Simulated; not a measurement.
Excited configurations of the seaborgium ion Sg2+: one electron is placed in a higher orbital outside [Rn] 5f14 6d3. The ground configuration is [Rn] 5f14 6d3 7s1. Calculated with a radial shooting solver on a logarithmic mesh with Libxc functionals: Dirac Kohn-Sham, PBE, spin-unpolarised, spherical densities, point nucleus; open shells fill j = l - 1/2 first. Excitation = E - E(ground); binding = E(ion) - E, where the ion is the core of charge +3; n* = 3/sqrt(2 binding) in atomic units, and the quantum defect is n - n*.

6f5/2: excitation (eV) 17.294; binding (eV) 8.238; n* 3.856; eigenvalue (eV) -6.372; <r> (bohr) 5.344
7p1/2: excitation (eV) 6.203; binding (eV) 19.329; n* 2.517; eigenvalue (eV) -15.941; <r> (bohr) 3.141
7d3/2: excitation (eV) 15.297; binding (eV) 10.235; n* 3.459; eigenvalue (eV) -8.433; <r> (bohr) 5.263
7f5/2: excitation (eV) 20.019; binding (eV) 5.512; n* 4.713; eigenvalue (eV) -4.544; <r> (bohr) 9.386

The Delta-SCF ionisation energy is 25.532 eV (NIST Atomic Spectra Database: 25.8 eV, semi-empirical). Self-interaction in the functional shifts the binding energies and quantum defects, so they are the method's values and not measured ones. Spin polarisation and multiplet splitting are left out, so open shells lie too high by an amount that depends on their filling.

Beside tabulated values, note that spin-unpolarised runs miss the spin-polarisation part of the exchange energy of open shells.

Cost: 6 timed runs behind this needed 0.21 to 0.25 s of wall time each (median 0.23 s), on one thread (processor not recorded).
